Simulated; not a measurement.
Program: an electronic-structure code.

Input:

```yaml
crystal:
  lattice:
    - [0.0, 3.57, 3.57]
    - [3.57, 0.0, 3.57]
    - [3.57, 3.57, 0.0]
  atoms:
    - { symbol: C, position: [-0.00057287, 0.00020272, -0.00023509], spin: 0.09 }
    - { symbol: C, position: [0.12409536, 0.1248765, 0.12443965] }
    - { symbol: C, position: [-0.0035127, -0.00273568, 0.50270733] }
    - { symbol: C, position: [0.12408997, 0.12486454, 0.62577862] }
    - { symbol: C, position: [-0.00352481, 0.50315476, -0.00317974] }
    - { symbol: C, position: [0.12408537, 0.62621749, 0.12442882] }
    - { symbol: C, position: [-0.00351017, 0.50313792, 0.50270019] }
    - { symbol: C, position: [0.12320602, 0.62560962, 0.62516962] }
    - { symbol: C, position: [0.50236541, -0.00273637, -0.00316786] }
    - { symbol: C, position: [0.62543377, 0.12486532, 0.12443439] }
    - { symbol: C, position: [0.50236275, -0.00273342, 0.50270105] }
    - { symbol: C, position: [0.62483495, 0.12397533, 0.6251766] }
    - { symbol: C, position: [0.50236049, 0.50313699, -0.00316656] }
    - { symbol: C, position: [0.6248299, 0.62561135, 0.12354397] }
    - { symbol: C, position: [0.49942925, 0.50019836, 0.49976718] }
    - { symbol: C, position: [0.624834, 0.62560857, 0.6251747] }
    - { symbol: H, position: [0.24933613, 0.2502573, 0.24970646], spin: 0.35 }
magnetization:
  spin_polarized: true
basis:
  ecutwfc: 420.0
kpoints:
  mp_grid: { grid: [3, 3, 3] }
hamiltonian:
  xc: pbe
scf:
  occupations: { method: gaussian, width: 0.02 }
  lower_state_search: "off"
  max_iter: 3
neb:
  images: 3
  f_tol: 0.05
  max_iterations: 8
  order_check: false
  final_atoms:
    - { symbol: C, position: [0.00012569, -0.00084354, 0.00140117] }
    - { symbol: C, position: [0.12259043, 0.12162805, 0.12811333] }
    - { symbol: C, position: [0.00012504, -0.00084335, 0.49976232] }
    - { symbol: C, position: [0.125533, 0.12456759, 0.6251715] }
    - { symbol: C, position: [-0.0004528, 0.49989701, 0.00049989] }
    - { symbol: C, position: [0.12259356, 0.62750611, 0.12811217] }
    - { symbol: C, position: [0.00012536, 0.50079484, 0.49976264] }
    - { symbol: C, position: [0.12259771, 0.62750288, 0.62223561] }
    - { symbol: C, position: [0.50085685, -0.00139561, 0.00049174] }
    - { symbol: C, position: [0.62848163, 0.12162247, 0.12811746] }
    - { symbol: C, position: [0.50176275, -0.00084316, 0.49976335] }
    - { symbol: C, position: [0.62847735, 0.12162772, 0.62222673] }
    - { symbol: C, position: [0.50085947, 0.49989181, 0.00049464] }
    - { symbol: C, position: [0.62553633, 0.62456666, 0.1251719] }
    - { symbol: C, position: [0.50086267, 0.49989605, 0.49918669] }
    - { symbol: C, position: [0.62847638, 0.62750639, 0.62222991] }
    - { symbol: H, position: [0.37559967, 0.37449353, -0.12478527] }
```

Launched with:

```bash
$ dft run input.yaml --threads 2 --pin off --max-ram 5120MiB --backend cpu --events-out ev --progress --plain --runs-dir out
```

Task: What does the program answer?

Result: The run did not converge.

```
[...]
Error: did not converge after 3 iterations: dr2 = 1.19e-1 (threshold 1.00e-7), under the density mixer `msr1`, which `scf.mixing.algorithm: auto` chose by the deck's other keys (type `scf.mixing.algorithm: msr1` to keep it); raise `scf.max_iter`, which need not help a stalled SCF, or adjust the mixing (`scf.mixing`) or, under a smearing, its width (`scf.occupations.width`, in either direction: another width is another result); this run sums exchange and correlation on more points than the dense …
```

The run behind this (17 atoms in its input, 3 SCF iterations) lasted 1.6 s of wall time on 2 threads of AMD EPYC 9R45 (Zen 5), with a peak memory of 0.4 GiB. The host was shared, and the program was a development build.
